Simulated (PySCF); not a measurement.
Job file and geometry (Å, from GFN2-xTB) of an NMR shielding run on SMILES COC[SiH2][SiH2]C(Cl)Cl, C3H10Cl2OSi2, PySCF, GIAO PBE0/pcSseg-1 NMR shielding, non-relativistic, gas phase; density fitting, a coarse starting grid and PySCF grid level 2 are the driver's defaults:

```
$ OMP_NUM_THREADS=1 python probes_run.py task.json out

{"job": {"kind": "nmr", "xc": "PBE0", "basis": "pcSseg-1"}, "charge": 0, "multiplicity": 1}
C      2.564084    -0.805298     0.464643
O      1.431007    -0.073520     0.077920
C      1.548403     0.588604    -1.174120
Si    -0.237071     1.229883    -1.435134
Si    -1.181915    -0.342624    -0.014551
C     -3.114272    -0.270419    -0.199618
Cl    -3.865424    -1.384435     0.954740
Cl    -3.670510     1.385924     0.127555
H      3.435818    -0.149749     0.573612
H      2.799207    -1.586653    -0.268325
H      2.331356    -1.263305     1.423980
H      2.317286     1.365808    -1.117011
H      1.864072    -0.123468    -1.946241
H     -0.538070     1.208825    -2.875733
H     -0.284879     2.645143    -1.049101
H     -0.999504    -0.131762     1.421188
H     -0.899054    -1.751421    -0.326179
H     -3.509293    -0.535216    -1.178803
```

Problem. What does the program print?

Solution. 
```
coarse grid: 17040 points
cycle   1  E = -1693.9367681404  dE =  6.364e-01  |g| = 5.514e-01  |ddm| = 3.756e+00
cycle   2  E = -1693.8558084193  dE =  8.096e-02  |g| = 8.484e-01  |ddm| = 1.254e+00
cycle   3  E = -1694.0010635269  dE = -1.453e-01  |g| = 7.263e-02  |ddm| = 8.148e-01
cycle   4  E = -1694.0020656941  dE = -1.002e-03  |g| = 2.410e-02  |ddm| = 8.450e-02
cycle   5  E = -1694.0021901339  dE = -1.244e-04  |g| = 5.780e-03  |ddm| = 2.856e-02
cycle   6  E = -1694.0021978222  dE = -7.688e-06  |g| = 1.651e-03  |ddm| = 7.459e-03
final grid: 145896 points
cycle   7  E = -1694.0577221658  dE = -3.067e-05  |g| = 1.218e-02  |ddm| = 2.250e-02
cycle   8  E = -1694.0576979190  dE =  2.425e-05  |g| = 1.669e-02  |ddm| = 1.675e-02
cycle   9  E = -1694.0577496387  dE = -5.172e-05  |g| = 1.770e-03  |ddm| = 1.027e-02
cycle  10  E = -1694.0577502444  dE = -6.057e-07  |g| = 3.719e-04  |ddm| = 1.968e-03
cycle  11  E = -1694.0577502768  dE = -3.245e-08  |g| = 6.423e-05  |ddm| = 4.101e-04
cycle  12  E = -1694.0577502777  dE = -8.786e-10  |g| = 2.632e-05  |ddm| = 7.917e-05
converged SCF energy = -1694.0577502777

GIAO shielding tensors (ppm)
atom      isotropic    diamagn.    paramagn.     s11        s22        s33       span
  0 C      122.437     242.498    -120.062     88.951     93.488    184.871     95.919
  1 O      310.655     402.748     -92.093    260.421    317.910    353.634     93.213
  2 C      124.698     250.088    -125.390     84.432    101.113    188.548    104.117
  3 Si     413.313     879.973    -466.660    374.615    395.597    469.727     95.111
  4 Si     397.378     877.685    -480.307    346.472    388.747    456.914    110.442
  5 C      113.804     251.789    -137.985     69.499    135.048    136.864     67.365
  6 Cl     714.084    1144.624    -430.540    438.291    689.907   1014.055    575.764
  7 Cl     725.863    1145.427    -419.565    436.589    730.249   1010.750    574.160
  8 H       28.325      27.955       0.369     24.415     25.531     35.028     10.613
  9 H       28.556      28.863      -0.307     24.565     26.360     34.743     10.178
 10 H       27.886      29.423      -1.536     23.485     25.618     34.555     11.070
 11 H       28.153      30.013      -1.860     24.485     26.609     33.367      8.882
 12 H       28.696      30.889      -2.193     24.853     27.522     33.712      8.860
 13 H       27.599      29.045      -1.446     24.146     25.864     32.786      8.640
 14 H       27.363      28.941      -1.578     23.818     26.218     32.054      8.236
 15 H       27.370      28.564      -1.195     22.903     29.239     29.967      7.064
 16 H       27.430      29.732      -2.302     22.491     28.197     31.601      9.110
 17 H       26.341      29.294      -2.953     21.798     26.829     30.396      8.598
```

Problem. Turn these shieldings into chemical shifts. Chemical shifts δ = σref − σ; 13C (186.93 ppm) and 29Si (349.16 ppm) and 1H (31.72 ppm) against TMS; 17O (336.08 ppm) against H2O; 35Cl (949.78 ppm) against HCl, all at this level.

Solution. Averaging equivalent atoms: C 5: 73.1; C 0: 64.5; C 2: 62.2; O 1: 25.4; Si 4: -48.2; Si 3: -64.2; Cl 6/7: 230; H 17: 5.38; H 15/16: 4.32; H 13/14: 4.24; H 8/9/10: 3.46; H 11/12: 3.29 ppm. Experimental scales use liquid or dissolved standards, which lie at an offset from isolated H2O (liquid H2O: subtract about 36 ppm).

Size and cost of the density-fitted run: 214 basis functions, 92 s wall time on 1 thread of an Arm Neoverse N1, shared host; peak memory 0.95 GiB.
